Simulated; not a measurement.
Computed with an electronic-structure code on PBE0-D4/def2-TZVP structures; ΔE is electronic, products minus reactants. CBS: MP2 limit from def2 TZ/QZ plus the TZ coupled-cluster correction, frozen cores. Functionals use def2-TZVPP. One conformer a species, not always the lowest. Close contacts that the SMILES don't draw, and that count in the energies: H···Si 1.63 Å in `F[SiH2]C1[SiH2][SiH2]1`.

`F[SiH2]C1[SiH2][SiH2]1` + `O[SiH2]SC[SiH3]` → `O[SiH2]S[SiH2]F` + `[SiH3]CC1[SiH2][SiH2]1`  (redistribution)

```csv
level,ΔE (kJ/mol)
B2PLYP,-87.2
PBE,-85.5
HF/def2-TZVPP,-97.7
CCSD/def2-TZVPP,-84.8
```

Q: What does CCSD(T)/CBS give? (Estimate.)

A: The calculation gave: -84.4 kJ/mol. The listed levels differ from it by -2.8, -1.1, -13.3, -0.4 kJ/mol.

Largest T1 diagnostic among the species: 0.014.

In def2-TZVPP, CCSD(T) changes the Hartree–Fock value by +14.6 kJ/mol (the triples alone add +1.6 kJ/mol) and MP2 changes it by +9.1 kJ/mol. From PBE to PBE0 (25 % exact exchange), in def2-TZVPP and without D4, ΔE moves by −4.5 kJ/mol.

CCSD(T)/CBS has its own doubt, a few kJ/mol and more with outer-core shells, so smaller differences from it don't rank the levels.

Wall-clock time of a run on species here: PBE0-D4/def2-TZVP vibrational analysis, 2.8 min. It ran on 4 threads of AMD EPYC 7B13. Shared host; development build.
